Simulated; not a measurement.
GaH5O (SMILES O.[GaH3]) moved off its minimum; all values from the program, cores frozen in correlated methods.
(charge 0, multiplicity 1)
```xyz
7

Ga    -0.40859     0.24764    -0.29415
H     -0.79683     0.62612     1.51696
H      0.39768     1.34173    -1.18911
H     -1.22262    -1.04593    -0.41842
O      1.48522    -0.88042     0.41601
H      2.23342    -0.17353     0.57897
H      1.81511    -1.21829    -0.43799
```

Task: Give the forces (eV/Å), the total energy and the dipole at CCSD(T)/cc-pVTZ.

Result: 
```tsv
atom	Fx	Fy	Fz
Ga1	0.319	1.049	3.012
H2	0.492	0.064	-1.980
H3	-0.426	-0.516	0.105
H4	-0.327	-0.639	-0.867
O5	2.510	2.172	-0.598
H6	-2.294	-1.858	-0.061
H7	-0.275	-0.272	0.389
```
Energy -2001.4416 hartree, dipole 4.18 D.
